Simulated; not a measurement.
The numbers below are computed, except where a source is named.
Np II, 92 electrons, occupied as [Rn] 5f5 7d1 (not the ground configuration).

Code: a radial shooting solver on a logarithmic mesh with Libxc functionals. Model: scalar-relativistic Kohn-Sham, LDA (Slater exchange, Perdew-Wang correlation), spin-unpolarised, spherical densities, point nucleus.

Energy parts (hartree):
| part | energy |
|---|---|
| total | -28752.5799 |
| kinetic | 34012.2443 |
| electron-nucleus | -72962.1708 |
| Hartree | 10664.3634 |
| exchange-correlation | -467.0168 |

Orbitals (lengths in bohr, moments of r in powers of bohr; <r^-3> diverges for s and p1/2; r(max) is where P^2 peaks):
orbital  occ.  eigenvalue (hartree)   <1/r>      <r>  <r^-3>    r(max)
1s          2             -4378.586   125.4  0.01342       -  0.007959
2s          2             -822.3033   29.55  0.05637       -   0.04748
2p          6             -680.3329   24.48  0.05270   49750   0.04072
3s          2             -208.5079   10.87   0.1455       -    0.1345
3p          6             -169.2338   9.454   0.1500   12120    0.1376
3d         10             -135.8181   8.763   0.1365    1333    0.1125
4s          2             -53.61662   4.749   0.3147       -    0.2993
4p          6             -40.79966   4.161   0.3397    3205    0.3207
4d         10             -28.13509   3.759   0.3522   322.0    0.3236
4f         14             -14.77139   3.418   0.3474   72.28    0.2801
5s          2             -12.16456   2.153   0.6523       -    0.6198
5p          6              -8.16957   1.851   0.7359   771.8    0.6899
5d         10              -4.03809   1.534   0.8641   63.07    0.7796
6s          2              -2.08516  0.9106    1.448       -     1.321
6p          6              -1.15054  0.7159    1.801   118.9     1.592
5f          5              -0.39317  0.9294    1.462   5.779     1.033
7d          1              -0.12557  0.1573    7.968  0.6004     7.468

The highest occupied level is 7d at -3.417 eV. Summed over all electrons, <r^2> = 128.5 bohr^2, which gives a Langevin (diamagnetic) susceptibility term of -102 x 10^-6 cm^3/mol.

Time and hardware: the calculation behind this took 0.26 s (wall time) on one thread of Arm Neoverse N1. The host was shared with other jobs.
